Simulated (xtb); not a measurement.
xtb input:

```bash
xtb mol.xyz --gfn 2 --ohess tight --chrg 0 --uhf 2
```
mol.xyz:
```
3

Be    -0.00709821     0.00257266     0.03377156
H      0.51103224    -0.68257767     0.95329990
H     -0.50513958     0.70509084    -0.89915401
```

Problem. What final total energy does it print?

Solution. -1.52502 Eh (GFN2-xTB). This is triplet BeH2 (`--uhf 2`), which relaxes from the near-linear start to a bent C2v structure; the ground state of BeH2 is the linear singlet.
